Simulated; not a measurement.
The gradient vanishes at this geometry of GeH4 (point group D4h).

```xyz
5

Ge     0.0000     0.0000     0.0000
H      1.6242     0.0000     0.0000
H      0.0000     1.6242     0.0000
H     -1.6242     0.0000     0.0000
H      0.0000    -1.6242     0.0000
```
Charge 0, spin multiplicity 1.

Problem. Minimum or saddle, according to r2SCAN/def2-TZVP, restricted as run?

Solution. First-order saddle, 3448i cm⁻¹. Modes (cm⁻¹): 3448i, 863, 1049, 1049, 1321, 1532, 1725, 1725, 1890. The lowest imaginary mode moves mainly H2, H3, H4, H5. Stepping along it and relaxing lowers the energy by 98.8 kcal/mol: the bonds are kept, in a shape that is tetrahedral (that point against this one: Ge–H 1.53 against 1.62 Å; sorted bond angles differing by up to 71°), and the point group is then Td (minimum). At the first point: An imaginary wavenumber of thousands of cm⁻¹ is too large for a motion of nuclei on one smooth surface; it usually comes from a determinant near an instability or a crossing of states.
